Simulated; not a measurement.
Reaction (substitution at a C–Al bond): `[BH2][Al]([CH2]F)[O]C` + `CCN` → `CCNCF` + `[BH2][AlH][O]C`

Program: an electronic-structure code. Geometries: PBE0-D4/def2-TZVP. ΔE: electronic, gas phase. CCSD(T)/CBS is the MP2 limit (def2-TZVPP, def2-QZVPP) plus CCSD(T) − MP2 in def2-TZVPP, frozen cores. DFT in def2-TZVPP. One conformer a species, not always the lowest.

`[BH2][Al]([CH2]F)[O]C`:

Cartesian coordinates in Å:
```
B -0.512 -2.624 0.548
Al -0.171 -0.605 -0.017
C -0.620 0.140 -1.809
F -0.283 1.499 -1.900
O 0.522 0.396 1.146
C 0.933 1.727 1.278
H -1.535 -2.993 1.055
H 0.300 -3.490 0.380
H -0.096 -0.382 -2.621
H -1.690 0.052 -2.041
H 2.002 1.766 1.511
H 0.394 2.204 2.103
H 0.756 2.308 0.367
```

`CCN`:

Cartesian coordinates in Å:
```
C 0.043 -0.191 -1.055
C 0.504 0.256 0.324
N -0.465 0.097 1.397
H 0.824 -0.041 -1.806
H -0.840 0.371 -1.373
H -0.220 -1.253 -1.054
H 0.795 1.311 0.291
H 1.407 -0.294 0.607
H -0.740 -0.875 1.481
H -1.309 0.618 1.188
```

`CCNCF`:

Z-matrix (Å, degrees):
```
C
C 1 1.516
H 1 1.092 2 112.0
H 1 1.092 2 110.7 3 121.0
H 1 1.092 2 110.0 3 -119.0
N 2 1.458 1 112.4 3 -66.5
H 2 1.093 1 109.1 3 175.4
H 2 1.098 1 109.7 3 58.6
C 6 1.398 2 117.5 1 67.0
H 6 1.010 2 111.5 1 -162.7
F 9 1.412 6 113.6 2 61.6
H 9 1.091 6 111.0 2 -57.2
H 9 1.092 6 110.0 2 -179.6
```

`[BH2][AlH][O]C`:

```xyz
10

B     0.696   -1.900    0.619
Al   -0.488   -0.896   -0.839
O    -0.671    0.787   -0.785
C    -0.196    1.794    0.055
H     0.242   -2.330    1.643
H     1.869   -2.107    0.476
H    -1.255   -1.607   -2.032
H     0.388    2.522   -0.518
H    -1.032    2.327    0.519
H     0.446    1.410    0.862
```

```csv
species,r2SCAN energy (Eh)
`[BH2][Al]([CH2]F)[O]C`,-522.69658
`CCN`,-135.14136
`CCNCF`,-273.68879
`[BH2][AlH][O]C`,-384.14930
```

Problem. Work out ΔE.

Solution. ΔE = (-273.68879) + (-384.14930) − (-522.69658) − (-135.14136) = -0.00015 Eh = -0.1 kcal/mol. CCSD(T)/CBS gives +0.5 kcal/mol.

Largest T1 diagnostic among the species: 0.012.

In def2-TZVPP, CCSD(T) changes the Hartree–Fock value by +0.9 kcal/mol (the triples alone add −0.1 kcal/mol) and MP2 changes it by +0.8 kcal/mol.

Wall-clock times of runs on species here (10 to 13 atoms): PBE0-D4/def2-TZVPP single point (4 runs), 1.2 to 3.9 s each; MP2/def2-QZVPP single point (4 runs), 8.5 to 40 s each; PBE0-D4/def2-TZVP relaxation (4 runs), 7.5 to 75 s each; PBE0-D4/def2-TZVP vibrational analysis (3 runs), 47 s to 2.2 min each; CCSD(T)/def2-TZVPP single point (4 runs), 19 s to 18 min each. They ran on 2 to 4 threads of Arm Neoverse V1 (where recorded). Some hosts were shared, and the program was a development build.
